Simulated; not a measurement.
Results of a calculation; reference values are marked as such.
Question: At2+, 83 electrons, occupied as [Xe] 4f14 5d9 6s2 6p3 6d1 (not the ground configuration). Level of theory: Dirac Kohn-Sham, exchange-only B88, spin-unpolarised, spherical densities, finite nucleus; open shells are shared between the two j in proportion to 2j + 1; Fermi nuclear charge, rms radius 5.5391 fm (a radial shooting solver on a logarithmic mesh with Libxc functionals). Some entries of the table are withheld. Estimate them.

orbital  occ.  eigenvalue (Ry)  <r^2> (bohr^2)  r(max) (bohr)
1s1/2       2              (1)       0.0003254       0.009301
2s1/2       2        -1275.891        0.004856        0.05456
2p1/2       2        -1227.785        0.003394        0.03964
2p3/2       4        -1036.659        0.004570        0.04771
3s1/2       2        -312.8008         0.03142         0.1536
3p1/2       2        -290.8496         0.02843         0.1428
3p3/2       4        -247.7649         0.03470         0.1590
3d3/2       4        -211.7638         0.02632            (2)
3d5/2       6        -202.7016         0.02801            (3)
4s1/2       2        -75.20393          0.1490         0.3440
4p1/2       2              (4)          0.1503         0.3408
4p3/2       4              (5)          0.1803         0.3733
4d3/2       4              (6)          0.1846         0.3631
4d5/2       6              (7)          0.1947         0.3728
4f5/2       6        -16.55198          0.2041         0.3253
4f7/2       8        -16.07404          0.2098         0.3296
5s1/2       2        -15.64223          0.6933         0.7363
5p1/2       2        -12.17128          0.7767         0.7661
5p3/2       4         -9.94935          0.9404         0.8398
5d3/2     3.6         -4.96255           1.333         0.9432
5d5/2     5.4         -4.66113           1.418         0.9701
6s1/2       2         -2.98991           3.743          1.658
6p1/2       1         -2.10750           4.912            (8)
6p3/2       2         -1.79038           6.061            (9)
6d3/2     0.4         -0.83112           13.34          2.917
6d5/2     0.6         -0.80616           14.11          3.009

Answer: 
(1) 1s1/2 eigenvalue (Ry): -7034.421
(2) 3d3/2 r(max) (bohr): 0.1231
(3) 3d5/2 r(max) (bohr): 0.1274
(4) 4p1/2 eigenvalue (Ry): -65.54299
(5) 4p3/2 eigenvalue (Ry): -54.77939
(6) 4d3/2 eigenvalue (Ry): -39.05473
(7) 4d5/2 eigenvalue (Ry): -37.04711
(8) 6p1/2 r(max) (bohr): 1.855
(9) 6p3/2 r(max) (bohr): 2.060

Time and hardware: the calculation behind this took 0.19 s of wall time on one thread (processor not recorded).
